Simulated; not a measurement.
Species: the hassium ion Hs4+. Configuration: [Rn] 5f14 6d4.

Calculated with a radial shooting solver on a logarithmic mesh with Libxc functionals: non-relativistic Kohn-Sham, LDA (Slater exchange, Perdew-Wang correlation), spin-unpolarised, spherical densities, point nucleus; relativity is left out, which matters for an element this heavy.

Energy parts (Ry):
| part | energy |
|---|---|
| total | -75087.4409 |
| kinetic | 75070.2131 |
| electron-nucleus | -177789.1366 |
| Hartree | 28737.2792 |
| exchange-correlation | -1105.7967 |

Orbitals (lengths in bohr, moments of r in powers of bohr; r(max) is where P^2 peaks; r(90%) holds 90 % of the orbital's charge):
orbital  occ.  eigenvalue (Ry)   <1/r>  r(90%)    r(max)
1s          2        -10298.78   107.4  0.0249  0.009296
2s          2        -1848.219   25.64  0.0890   0.05008
2p          6        -1798.172   25.70  0.0789   0.03867
3s          2        -493.5871   10.24   0.208    0.1340
3p          6        -468.1265   10.22   0.201    0.1251
3d         10        -420.3773   10.19   0.179   0.09681
4s          2        -138.0083   4.786   0.421    0.2864
4p          6        -125.5776   4.722   0.422    0.2819
4d         10        -102.1778   4.596   0.419    0.2677
4f         14        -69.22812   4.412   0.402    0.2202
5s          2        -34.52826   2.340   0.824    0.5646
5p          6        -29.20180   2.256   0.852    0.5744
5d         10        -19.56816   2.073   0.925    0.5963
6s          2         -7.68645   1.035    1.77     1.162
5f         14         -7.48953   1.703    1.15    0.6489
6p          6         -6.00555  0.9439    1.94     1.242
6d          4         -3.40375  0.7369    2.51     1.495

The highest occupied level is 6d at -46.310 eV. Summed over all electrons, <r^2> = 49.89 bohr^2, which gives a Langevin (diamagnetic) susceptibility term of -39.5 x 10^-6 cm^3/mol. The density falls to 0.001 e/bohr^3 at r = 3.37 bohr.

Time and hardware: the calculation behind this needed 0.11 s (wall time) on one thread (processor not recorded).
